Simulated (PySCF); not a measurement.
Several molecules and their computed UV-vis stick spectra, shuffled. Method used: TDDFT CAM-B3LYP/def2-SVPD, vertical, gas phase, core orbitals frozen in the response in PySCF. Geometries: GFN2-xTB; one conformer of each isolated species. Triplets are in the Tamm–Dancoff approximation.

A. `CC(=O)/C(F)=C/C(F)F`
B. `C=CC(OCF)=C(F)F`
C. `C#C[C@@H](CO)C(F)(F)F`
D. `FC([C@@H]1CCC=C1)(F)F`
E. `[H]/N=C\CF`

Lowest singlet levels (six at most, fewer where fewer were computed) with oscillator strengths:

1. 233 nm (f 0.003); 168 nm (f 0.018); 153 nm (f 0.050); 146 nm (f 0.220); 141 nm (f 0.002); 139 nm (f 0.106); T1 4.47 eV
2. 318 nm (f 0.000); 213 nm (f 0.310); 178 nm (f 0.000); 160 nm (f 0.009); 160 nm (f 0.001); 157 nm (f 0.017); T1 3.39 eV
3. 174 nm (f 0.250); 172 nm (f 0.017); 154 nm (f 0.006); 152 nm (f 0.016); 146 nm (f 0.017); 145 nm (f 0.001); T1 4.39 eV
4. 212 nm (f 0.510); 197 nm (f 0.004); 178 nm (f 0.004); 170 nm (f 0.025); 170 nm (f 0.123); 165 nm (f 0.010); T1 3.29 eV
5. 187 nm (f 0.000); 178 nm (f 0.001); 177 nm (f 0.002); 165 nm (f 0.001); 154 nm (f 0.046); 151 nm (f 0.062); T1 5.51 eV

Question: Match each spectrum to its molecule.

Answer: 1 = E, 2 = A, 3 = D, 4 = B, 5 = C.
- A: S1 at 3.90 eV, HOMO→LUMO (94%); Löwdin shares by element: HOMO oxygen 62%, carbon 30% or more; LUMO carbon 59% or more, oxygen 20% (atoms not listed hold the other 21%); HOMO -9.76 and LUMO -1.37 eV; point group Cs, 2 of its 6 listed states under f = 0.0005.
- B: S1 at 5.86 eV, HOMO→LUMO (97%); Löwdin shares by element: HOMO carbon 71% or more (atoms not listed hold the other 29%); LUMO carbon 77% or more (atoms not listed hold the other 23%); HOMO -8.12 and LUMO 0.15 eV.
- C: S1 at 6.61 eV, HOMO→LUMO+1 (43%), HOMO-1→LUMO+1 (26%), HOMO-2→LUMO+1 (11%); Löwdin shares by element: HOMO carbon 52% or more, oxygen 27% (atoms not listed hold the other 20%); LUMO carbon 43% or more, oxygen 16% (atoms not listed hold the other 41%); HOMO -9.83 and LUMO 0.99 eV.
- D: S1 at 7.14 eV, HOMO→LUMO (94%); Löwdin shares by element: HOMO carbon 79% or more (atoms not listed hold the other 21%); LUMO carbon 68% or more (atoms not listed hold the other 32%); HOMO -8.91 and LUMO 1.13 eV.
- E: S1 at 5.31 eV, HOMO→LUMO (98%); Löwdin shares by element: HOMO nitrogen 60%, carbon 24%, hydrogen 8% or more; LUMO carbon 45%, nitrogen 37%, hydrogen 6% or more; HOMO -9.22 and LUMO 0.83 eV; point group Cs.

Time and hardware: 5 timed runs behind this (TDDFT CAM-B3LYP/def2-SVPD; inputs of 8 to 16 atoms) took 8.4 s to 1.8 min of wall time each (median 92 s), on one thread of Arm Neoverse N1 or Arm Neoverse V1 (where recorded). Some hosts were shared with other jobs, which can slow a run.
